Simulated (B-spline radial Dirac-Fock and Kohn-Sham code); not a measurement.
# Magnetic form factor of the 5f shell of Cf⁺

System: californium as Cf⁺ in the configuration [Rn] 5f9 7s2 (an excited configuration).

Level of theory: configuration-average Dirac-Fock orbitals; an atomic code on a B-spline grid. ⟨j_K⟩ is the integral of the 5f radial density with the spherical Bessel function j_K(4πsr), s = sin θ/λ.

Hund's rules give S = 5/2, L = 5, J = 15/2 for 5f9, so g = 1.333, and the dipole approximation is F = ⟨j0⟩ + C₂⟨j2⟩ with C₂ = (2 − g)/g = 0.500.

```
s (Å⁻¹)     ⟨j0⟩     ⟨j2⟩    ⟨j4⟩    ⟨j6⟩  F (dipole)
      0   1.0000   0.0000  0.0000  0.0000      1.0000
   0.05   0.9726   0.0109  0.0001  0.0000      0.9780
    0.1   0.8956   0.0406  0.0009  0.0000      0.9159
   0.15   0.7827   0.0816  0.0038  0.0001      0.8235
    0.2   0.6510   0.1249  0.0100  0.0007      0.7135
   0.25   0.5164   0.1632  0.0199  0.0019      0.5980
    0.3   0.3905   0.1918  0.0326  0.0043      0.4863
   0.35   0.2804   0.2088  0.0470  0.0079      0.3848
    0.4   0.1894   0.2147  0.0617  0.0127      0.2967
   0.45   0.1177   0.2109  0.0755  0.0185      0.2232
    0.5   0.0641   0.1995  0.0873  0.0250      0.1638
    0.6   0.0009   0.1627  0.1032  0.0387      0.0822
    0.7  -0.0213   0.1194  0.1082  0.0510      0.0384
    0.8  -0.0207   0.0790  0.1037  0.0602      0.0188
    0.9  -0.0101   0.0465  0.0928  0.0656      0.0131
      1   0.0026   0.0230  0.0783  0.0671      0.0141
    1.1   0.0135   0.0078  0.0627  0.0653      0.0174
    1.2   0.0211  -0.0007  0.0476  0.0610      0.0208
    1.4   0.0263  -0.0043  0.0232  0.0478      0.0242
    1.6   0.0227   0.0004  0.0080  0.0331      0.0228
```

Radial moments of the shell: ⟨r²⟩ = 1.514, ⟨r⁴⟩ = 4.669, ⟨r⁶⟩ = 27.89 in powers of bohr.

Values without a named source are computed, but for edge energies of neutral atoms, which are taken from tables.
